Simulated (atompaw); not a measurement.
**Before and after: PAW (atompaw) potential for Pa**

* Element: Pa (Z = 91)
* Generator: atompaw 4.2.0.5
* Type: PAW
* Functional: LDA (PW92)
* Relativity: scalar-relativistic
* Frozen core: [Xe] 4f14
* Valence charge: 23
* Reference configuration: 5d10 5f2 6s2 6p6 6d1 7s1.5 7p0 (charge +0.5)
* Partial waves: 6s (bound): rc 2.80 bohr; 7s (bound): rc 3.00 bohr; 6p (bound): rc 2.55 bohr; 7p (bound, empty): rc 3.00 bohr; 5d (bound): rc 1.30 bohr; 6d (bound): rc 3.00 bohr; 5f (bound): rc 2.15 bohr; 5f channel at 4.15 Ry: rc 3.00 bohr
* Local potential: ultrasoft scheme with l = 4 at -0.5 Ry, radius 2.20 bohr
* Core correction: smooth core density matched at 2.85 bohr
* Augmentation charge: besselshape compensation charge, radius 2.70 bohr; PAW radius 3.00 bohr; waves and projectors: custom polynom vanderbiltortho

All-electron outer shells of the reference configuration (LDA (PW92), scalar-relativistic, ld1.x):

| shell | level (eV) | outermost node (bohr) | outermost maximum (bohr) |
| --- | --- | --- | --- |
| 5s | -297.61 | 0.38 | 0.65 |
| 5p | -199.75 | 0.41 | 0.71 |
| 5d | -96.02 | 0.43 | 0.82 |
| 6s | -48.79 | 0.80 | 1.39 |
| 6p | -25.41 | 0.91 | 1.65 |
| 7s | -6.78 | 1.79 | 3.45 |
| 5f | -5.36 | 0.45 | 1.11 |
| 6d | -5.16 | 1.10 | 2.46 |
| 7p | -3.25 | 2.25 | 4.72 |

Change: wave 5f (bound): rc 2.15 bohr becomes 5f (bound): rc 1.72 bohr.

Cutoffs: the cutoffs (Ry, on a coarse ladder) from which the occupation-weighted sum of valence levels, in a spherical-Bessel basis at the reference potential, stays within 10 and 1 mRy of its value at 400 Ry; they do not see the model core or the augmentation charge, which bear on the density cutoff.

What does the change do?

The potential gets neither clearly harder nor softer (100 Ry and 160 Ry → 100 Ry and 160 Ry); the d channel sets the loose cutoff, while the largest relative change is in f, which becomes harder; the range in which the f phases agree widens (upper end 0.5 → at the end of the scan); neither file shows a bound ghost.

```tsv
quantity	base	changed
cutoff, loose	100 Ry	100 Ry
cutoff, tight	160 Ry	160 Ry
loose cutoff by channel (10 mRy a level)	s 6 Ry, p 10 Ry, d 55 Ry, f 25 Ry	s 6 Ry, p 10 Ry, d 55 Ry, f 35 Ry
bound ghosts	none	none
s: phases at 3.01 bohr within 0.05 rad from the reference energy up to (Ry; the scan ends near 5)	1.4	1.4
p: phases at 3.01 bohr within 0.05 rad from the reference energy up to (Ry; the scan ends near 5)	0.8	0.8
d: phases at 3.01 bohr within 0.05 rad from the reference energy up to (Ry; the scan ends near 5)	2.4	2.4
f: phases at 3.01 bohr within 0.05 rad from the reference energy up to (Ry; the scan ends near 5)	0.5	to the end of the scan
lowest overlap eigenvalue by channel	s 0.69, p 0.74, d 0.64, f 0.71	s 0.69, p 0.74, d 0.64, f 0.64
```

 The cutoffs see the waves, projectors and local potential, not the compensation charge or the core.

Of two timed runs behind this, the shorter needed 9.7 s of wall time and the longer 12 s, on one thread (processor not recorded).
